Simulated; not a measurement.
One change: `CC(C)N` becomes `CC(N)[SiH2]N`.

PBE0-D4/def2-TZVP geometries, multiplicity 1. Each molecule was computed in one conformer, which needn't be the lowest.

| property | `CC(C)N` |
| --- | --- |
| HOMO–LUMO gap (PBE/def2-TZVPP) / eV | 5.53 |
| LUMO energy (PBE/def2-TZVPP) / eV | 0.19 |
| HOMO–LUMO gap (ωB97M-V/def2-TZVPP) / eV | 11.65 |
| size of the dipole moment (B3LYP/def2-TZVPP) / D | 1.24 |
| HOMO energy (B3LYP/def2-TZVPP) / eV | -6.60 |
| size of the dipole moment (ωB97M-V/def2-TZVPP) / D | 1.26 |

**Question.** What does the change do to each property? (Estimate.)

**Answer.** Computed: 
| property | `CC(N)[SiH2]N` | shift |
| --- | --- | --- |
| HOMO–LUMO gap (PBE/def2-TZVPP) / eV | 4.97 | -0.56 |
| LUMO energy (PBE/def2-TZVPP) / eV | -0.22 | -0.41 |
| HOMO–LUMO gap (ωB97M-V/def2-TZVPP) / eV | 11.05 | -0.60 |
| size of the dipole moment (B3LYP/def2-TZVPP) / D | 1.23 | -0.01 |
| HOMO energy (B3LYP/def2-TZVPP) / eV | -6.38 | 0.22 |
| size of the dipole moment (ωB97M-V/def2-TZVPP) / D | 1.25 | -0.01 |

With PBE0 the HOMO rises by 0.24 eV and the LUMO falls by 0.38 eV, so the gap narrows by about 0.62 eV. PBE moves the HOMO by 0.15 eV and ωB97M-V by 0.32 eV. Dipoles are sizes alone; their direction can turn.

B3LYP here is the variant with VWN-RPA as its local correlation; programs differ in this.

Positive LUMOs are unbound, so they and the gaps depend on the basis.

Wall times of runs on species here (13 to 15 atoms): PBE0-D4/def2-TZVPP single point (2 runs), 2.2 to 3.2 s each; B97M-V/def2-TZVPP single point, 7.5 s; wB97M-V/def2-TZVPP single point (2 runs), 9 to 13 s each; PBE0-D4/def2-TZVP relaxation (2 runs), 14 to 36 s each; PBE0-D4/def2-TZVP vibrational analysis, 1.7 min. They ran on 4 threads of Arm Neoverse V2. The hosts were shared, and the program was a development build.
